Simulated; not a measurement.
`B[SiH2]N=C` + `O[SiH3]` → `C=N[SiH2]O[SiH3]` + BH₃ at 700 K and 1 bar (cleavage of the Si–B bond).

Calculated with an electronic-structure code (gas phase, PBE0-D4/def2-TZVP geometries, no zero-point term in ΔE). CCSD(T)/CBS is the MP2 limit (def2-TZVPP, def2-QZVPP) plus CCSD(T) − MP2 in def2-TZVPP, frozen cores. This one scheme is used for every species. One conformer a species, not always the lowest.

```tsv
species	CCSD(T)/CBS energy (Eh)	H − E (kJ/mol)	S (J/(mol·K))
`B[SiH2]N=C`	-410.17839	249.1	436.1
`O[SiH3]`	-366.69042	144.6	321.7
`C=N[SiH2]O[SiH3]`	-750.37116	294.4	519.8
BH₃	-26.55200	96.5	225.0
```

H − E and S are ideal-gas, rigid-rotor, harmonic terms from PBE0-D4/def2-TZVP, for one conformer and one mirror image of each species. 1 Eh = 2625.50 kJ/mol, R = 8.31446 J/(mol·K).

By hand: ΔE, ΔH, ΔS and ΔG.

ΔE = (-750.37116) + (-26.55200) − (-410.17839) − (-366.69042) = -0.05435 Eh = -142.7 kJ/mol. Δ(H − E) = 294.4 + 96.5 − 249.1 − 144.6 = -2.8, so ΔH = -145.5 kJ/mol. ΔS = 519.8 + 225.0 − 436.1 − 321.7 = -13.0 J/(mol·K). ΔG = -145.5 − 700 × (-13.0)/1000 = -136.4 kJ/mol.

By hand: the equilibrium constant, and the temperature at which ΔG would vanish if ΔH and ΔS stayed fixed.

log₁₀ K = −ΔG/(RT ln 10) = 10.2. ΔG = 0 at ΔH/ΔS = 11192 K, far beyond where these terms or the molecules hold.

The number of gas molecules stays the same, so ΔS is small and ΔH decides. A doubt of 5 kJ/mol in ΔE shifts log₁₀ K by 0.4 here. Other conformers and mirror images would add mixing entropy, several J/(mol·K) or more a flexible species. Modes under 60 cm⁻¹, often nearly free rotors, make the harmonic entropy too high. These are equilibria of isolated gas molecules and say nothing of rates. Largest T1 diagnostic: 0.013 (customary marks: 0.02 for closed shells, 0.045 for open ones).

Wall times of runs on species here (4 to 12 atoms): PBE0-D4/def2-TZVPP single point (4 runs), 0.45 to 3.7 s each; PBE0-D4/def2-TZVP relaxation (4 runs), 2 s to 3.2 min each; MP2/def2-QZVPP single point (3 runs), 4.3 to 30 s each; PBE0-D4/def2-TZVP vibrational analysis (4 runs), 3.5 s to 1.8 min each. They ran on 2 to 4 threads of AMD EPYC 7B13 or Arm Neoverse V1 (where recorded). Some hosts were shared with other jobs. The program was a development build.
